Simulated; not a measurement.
Reactions of F$_{2}$GeH$_{4}$OSi (`F[SiH](F)[O][GeH3]`).

Program: an electronic-structure code. Geometries: PBE0-D4/def2-TZVP. ΔE: electronic, gas phase. CCSD(T)/CBS is the MP2 limit (def2-TZVPP, def2-QZVPP) plus CCSD(T) − MP2 in def2-TZVPP, frozen cores. This one scheme is used for every species. Elements past krypton have def2 core potentials. For Br, Ge, Sn outer-core shells are correlated without core-valence functions, which leaves a few kJ/mol of doubt a bond. Scalar relativity is left out up to krypton. Each species was taken in one conformer, which may not be the lowest.

Question: Order these by ΔE at CCSD(T)/CBS, lowest first. (Best estimate.)
A. `F[SiH](F)[O][GeH3]` + H₂O → `O[SiH](F)F` + `[OH][GeH3]`
B. `F[SiH](F)[O][GeH3]` + `[Br][SnH2][Br]` → `F[SiH2][O][GeH3]` + `[F][SnH]([Br])[Br]`
C. `F[SiH](F)[O][GeH3]` + `O=C(S)N[SiH3]` → `O=C(S)[NH][GeH3]` + `F[SiH](F)O[SiH3]`
D. `F[SiH](F)[O][GeH3]` + `N[SiH](Cl)Cl` → `F[SiH](F)N[SiH](Cl)Cl` + `[OH][GeH3]`
E. `F[SiH](F)[O][GeH3]` + `[OH][GeH3]` → `[OH][GeH2][GeH3]` + `O[SiH](F)F`
F. `F[SiH](F)[O][GeH3]` + `O[SiH3]` → `F[SiH](F)O[SiH3]` + `[OH][GeH3]`
G. `F[SiH](F)[O][GeH3]` + `[OH][GeH]([OH])[SiH3]` → `[OH][GeH]([OH])[GeH3]` + `F[SiH](F)O[SiH3]`
H. `F[SiH](F)[O][GeH3]` + `CC(=O)O` → `CC(=O)O[SiH](F)F` + `[OH][GeH3]`

Answer: G (-0.84 eV), C (-0.38 eV), F (+0.03 eV), E (+0.11 eV), A (+0.25 eV), H (+0.44 eV), D (+0.67 eV), B (+1.18 eV).

Largest T1 diagnostic: 0.015, for `O=C(S)N[SiH3]`.

Wall times of runs on species here: PBE0-D4/def2-TZVP vibrational analysis (15 runs), 0.8 s to 3.6 min each. They ran on 2 to 4 threads of various AMD EPYC, Arm Neoverse and Intel Xeon processors (where recorded), plus one NVIDIA H100 GPU for one of the runs. Some shared hosts and GPUs; development build.
